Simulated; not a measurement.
One start relaxed at several levels (unnamed code in def2-TZVP; the program runs unrestricted): [GeH3O3]+, multiplicity 3.

```xyz
7

O     -1.2776    -1.0333    -0.6842
Ge    -0.0634    -0.1169    -0.0345
O     -0.2749     1.5184     0.1386
O      1.2547    -1.0807     0.3277
H     -2.1316    -0.6294    -0.9229
H      0.3443     2.1345     0.4838
H      2.1485    -0.7926     0.6916
```
Charge +1, spin multiplicity 3.

Bonds are judged by distance (1.2 times the sum of covalent radii, 1.32 for bridging hydrogen, 1.5 where pieces are held stiffly; atoms across a flat four-ring of two O, N, S or halogen bridges, and doubly bridged s-block atoms, are not joined).

The multiplicity alone is fixed; the levels may sit in different spatial states.

```json
[
 {"level": "PBE", "first stationary point": "minimum", "lowering from it (kcal/mol)": "0.0", "final structure": "same bonds, pyramidal, angles summing to 291°", "point group": "Cs", "Ge–O bonds (Å)": "1.768 to 1.876", "O–H bonds (Å)": "0.979 to 0.990", "lowest mode (cm⁻¹)": "97", "rough cost (core-s, shared machine)": "200"},
 {"level": "r2SCAN", "first stationary point": "minimum", "lowering from it (kcal/mol)": "0.0", "final structure": "same bonds, pyramidal, angles summing to 291°", "point group": "Cs", "Ge–O bonds (Å)": "1.741 to 1.843", "O–H bonds (Å)": "0.969 to 0.981", "lowest mode (cm⁻¹)": "121", "rough cost (core-s, shared machine)": "600"},
 {"level": "B3LYP (VWN5)", "first stationary point": "minimum", "lowering from it (kcal/mol)": "0.0", "final structure": "same bonds, pyramidal, angles summing to 291°", "point group": "Cs", "Ge–O bonds (Å)": "1.754 to 1.856", "O–H bonds (Å)": "0.970 to 0.981", "lowest mode (cm⁻¹)": "122", "rough cost (core-s, shared machine)": "600"},
 {"level": "PBE0", "first stationary point": "minimum", "lowering from it (kcal/mol)": "0.0", "final structure": "same bonds, pyramidal, angles summing to 291°", "point group": "Cs", "Ge–O bonds (Å)": "1.737 to 1.837", "O–H bonds (Å)": "0.967 to 0.977", "lowest mode (cm⁻¹)": "131", "rough cost (core-s, shared machine)": "600"}
]
```

At the end point <S²> = 2.01.
PBE: At this level the state lies 62.9 kcal/mol above the end found at multiplicity 1.
r2SCAN: At this level the state lies 64.1 kcal/mol above the end found at multiplicity 1.
B3LYP (VWN5): At this level the state lies 66.8 kcal/mol above the end found at multiplicity 1.
PBE0: At this level the state lies 69.9 kcal/mol above the end found at multiplicity 1.
